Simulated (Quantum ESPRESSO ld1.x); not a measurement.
Values are calculated unless marked as measured or tabulated.
All-electron atom: Pa in [Rn] 5f2 6d1 7s2. Level of theory: non-relativistic Kohn-Sham, LDA (Slater exchange, Perdew-Wang correlation), spin-polarised, spherical densities, point nucleus; open shells are filled with parallel spins first; relativity is left out, which matters for an element this heavy (ld1.x of Quantum ESPRESSO 7.5).

Radial electron density D(r) = 4 pi r^2 rho(r):

| r (bohr) | D(r) (e/bohr) | spin D(r) |
|---|---|---|
| 0.001464 | 11.20 | 0.00000232 |
| 0.002032 | 19.47 | 0.00000389 |
| 0.002798 | 32.12 | 0.00000580 |
| 0.003884 | 50.85 | 0.00000750 |
| 0.005349 | 74.05 | 0.00000530 |
| 0.007425 | 98.56 | -0.0000106 |
| 0.01031 | 115.3 | -0.0000618 |
| 0.0142 | 116.9 | -0.000173 |
| 0.01971 | 109.9 | -0.000329 |
| 0.02735 | 117.6 | -0.000227 |
| 0.03767 | 149.3 | 0.00117 |
| 0.05229 | 168.9 | 0.00638 |
| 0.07259 | 149.6 | 0.0204 |
| 0.09997 | 149.8 | 0.0580 |
| 0.1388 | 161.2 | 0.166 |
| 0.1911 | 116.8 | 0.354 |
| 0.2653 | 113.4 | 0.406 |
| 0.3683 | 105.4 | 0.0975 |
| 0.5072 | 48.34 | 0.101 |
| 0.7041 | 36.59 | 0.996 |
| 0.9774 | 23.46 | 1.69 |
| 1.346 | 10.95 | 1.49 |
| 1.869 | 7.004 | 0.983 |
| 2.594 | 2.802 | 0.565 |
| 3.572 | 1.059 | 0.268 |
| 4.959 | 0.5560 | 0.0676 |
| 6.829 | 0.1742 | 0.000342 |
| 9.48 | 0.01921 | -0.00190 |
| 13.16 | 0.0005802 | -0.000116 |

D(r) has 4 maxima, at r = 0.0125, 0.0511, 0.128, 0.309 bohr, and minima at 0.0212, 0.0852, 0.226 bohr, inside which lie 1.91, 11.45, 30.92 electrons.

The run behind this took 1.2 s of wall time on one thread (processor not recorded).
